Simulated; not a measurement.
cis-Ag(acnacMe)2 (C₁₂H₂₀AgN₂O₂). The state is a doublet with charge 0. Geometry PBE-D4/def2-SVP.

```
atom    x (Å)    y (Å)    z (Å)
 Ag1  -0.0594  -0.1879  -0.0178
  C2   0.2757  -2.3033   2.2474
  C3   0.0441  -3.7316   2.7116
  C4   0.9264  -1.4036   3.1065
  C5   1.2440  -0.0355   2.8739
  C6   1.9552   0.6405   4.0436
  C7   1.3636   2.0471   1.6799
  C8  -1.5003  -1.2869  -2.5545
  C9  -2.1625  -2.4699  -3.2410
 C10  -1.4309  -0.0578  -3.2292
 C11  -0.8600   1.1654  -2.7767
 C12  -0.9588   2.3043  -3.7887
 C13   0.2593   2.6769  -1.2801
 N14   0.9764   0.6531   1.7667
 N15  -0.2791   1.3689  -1.5965
 O16  -0.1614  -2.0545   1.0738
 O17  -1.0548  -1.5396  -1.3849
 H18  -1.0416  -3.9560   2.6795
 H19   0.4268  -3.9157   3.7325
 H20   0.5343  -4.4308   2.0038
 H21   1.2287  -1.8054   4.0818
 H22   1.3751   1.5021   4.4339
 H23   2.0957  -0.0744   4.8727
 H24   2.9556   1.0216   3.7519
 H25   0.4755   2.6950   1.5251
 H26   1.8863   2.4224   2.5807
 H27   2.0410   2.2147   0.8171
 H28  -1.4350  -3.3036  -3.3177
 H29  -2.5417  -2.2205  -4.2493
 H30  -3.0003  -2.8357  -2.6129
 H31  -1.8712  -0.0369  -4.2340
 H32   0.0426   2.6848  -4.0776
 H33  -1.4659   1.9596  -4.7065
 H34  -1.5343   3.1632  -3.3859
 H35   1.3481   2.6159  -1.0724
 H36   0.1240   3.4227  -2.0869
 H37  -0.2213   3.0913  -0.3697
```

In the def2 sets Ag takes a core potential; there is no spin–orbit coupling. Single mean-field runs in def2-TZVP are fitted with def2-universal-jkfit. Another isomer (doublet) lies 0.50 eV lower at PBE0-D4/def2-TZVP; other spin states weren't run for this one.

Problem. Estimate the α-spin orbital energies around the gap (eV) with PBE-D4/def2-SVP, PBE-D4/def2-TZVP, r2SCAN-D4/def2-TZVP, PBE0-D4/def2-SVP, PBE0-D4/def2-TZVP.

Solution. 
```json
{"orbital": "HOMO−5", "PBE-D4/def2-SVP": "-6.57", "PBE-D4/def2-TZVP": "-6.71", "r2SCAN-D4/def2-TZVP": "-7.05", "PBE0-D4/def2-SVP": "-8.24", "PBE0-D4/def2-TZVP": "-8.32"}
{"orbital": "HOMO−4", "PBE-D4/def2-SVP": "-6.52", "PBE-D4/def2-TZVP": "-6.62", "r2SCAN-D4/def2-TZVP": "-6.93", "PBE0-D4/def2-SVP": "-8.22", "PBE0-D4/def2-TZVP": "-8.32"}
{"orbital": "HOMO−3", "PBE-D4/def2-SVP": "-5.88", "PBE-D4/def2-TZVP": "-6.02", "r2SCAN-D4/def2-TZVP": "-6.32", "PBE0-D4/def2-SVP": "-7.45", "PBE0-D4/def2-TZVP": "-7.54"}
{"orbital": "HOMO−2", "PBE-D4/def2-SVP": "-4.82", "PBE-D4/def2-TZVP": "-4.97", "r2SCAN-D4/def2-TZVP": "-5.14", "PBE0-D4/def2-SVP": "-5.86", "PBE0-D4/def2-TZVP": "-5.95"}
{"orbital": "HOMO−1", "PBE-D4/def2-SVP": "-4.48", "PBE-D4/def2-TZVP": "-4.63", "r2SCAN-D4/def2-TZVP": "-4.80", "PBE0-D4/def2-SVP": "-5.85", "PBE0-D4/def2-TZVP": "-5.94"}
{"orbital": "HOMO", "PBE-D4/def2-SVP": "-4.18", "PBE-D4/def2-TZVP": "-4.30", "r2SCAN-D4/def2-TZVP": "-4.62", "PBE0-D4/def2-SVP": "-5.53", "PBE0-D4/def2-TZVP": "-5.63"}
{"orbital": "LUMO", "PBE-D4/def2-SVP": "-1.47", "PBE-D4/def2-TZVP": "-1.63", "r2SCAN-D4/def2-TZVP": "-1.47", "PBE0-D4/def2-SVP": "-0.63", "PBE0-D4/def2-TZVP": "-0.76"}
{"orbital": "LUMO+1", "PBE-D4/def2-SVP": "-1.39", "PBE-D4/def2-TZVP": "-1.55", "r2SCAN-D4/def2-TZVP": "-1.39", "PBE0-D4/def2-SVP": "-0.53", "PBE0-D4/def2-TZVP": "-0.66"}
{"orbital": "LUMO+2", "PBE-D4/def2-SVP": "-0.09", "PBE-D4/def2-TZVP": "-0.36", "r2SCAN-D4/def2-TZVP": "0.01", "PBE0-D4/def2-SVP": "0.69", "PBE0-D4/def2-TZVP": "0.41"}
{"orbital": "LUMO+3", "PBE-D4/def2-SVP": "0.28", "PBE-D4/def2-TZVP": "0.17", "r2SCAN-D4/def2-TZVP": "0.55", "PBE0-D4/def2-SVP": "0.98", "PBE0-D4/def2-TZVP": "0.89"}
{"orbital": "LUMO+4", "PBE-D4/def2-SVP": "0.93", "PBE-D4/def2-TZVP": "0.37", "r2SCAN-D4/def2-TZVP": "0.99", "PBE0-D4/def2-SVP": "1.80", "PBE0-D4/def2-TZVP": "1.18"}
{"orbital": "LUMO+5", "PBE-D4/def2-SVP": "1.05", "PBE-D4/def2-TZVP": "0.47", "r2SCAN-D4/def2-TZVP": "1.18", "PBE0-D4/def2-SVP": "1.87", "PBE0-D4/def2-TZVP": "1.22"}
{"orbital": "β HOMO", "PBE-D4/def2-SVP": "-4.41", "PBE-D4/def2-TZVP": "-4.56", "r2SCAN-D4/def2-TZVP": "-4.71", "PBE0-D4/def2-SVP": "-5.44", "PBE0-D4/def2-TZVP": "-5.55"}
{"orbital": "β LUMO", "PBE-D4/def2-SVP": "-3.59", "PBE-D4/def2-TZVP": "-3.71", "r2SCAN-D4/def2-TZVP": "-3.70", "PBE0-D4/def2-SVP": "-3.00", "PBE0-D4/def2-TZVP": "-3.08"}
```

Wall times with 37 atoms in the input: PBE0-D4/def2-TZVP single point, 13 s; PBE-D4/def2-SVP single point, 22 s; PBE0-D4/def2-SVP single point, 26 s; r2SCAN-D4/def2-TZVP single point, 30 s; PBE-D4/def2-TZVP single point, 31 s. They ran on one NVIDIA H100 GPU, with 2 threads of AMD EPYC 7R13. Launch command: `dft run in.yaml --threads 2 --pin off --events-out ev --progress --plain --max-ram 32768MiB --backend cuda --devices 0, --max-vram 18GiB`. Each time covers all that its run computed. The hosts and some GPUs were shared with other jobs. The program was a development build.
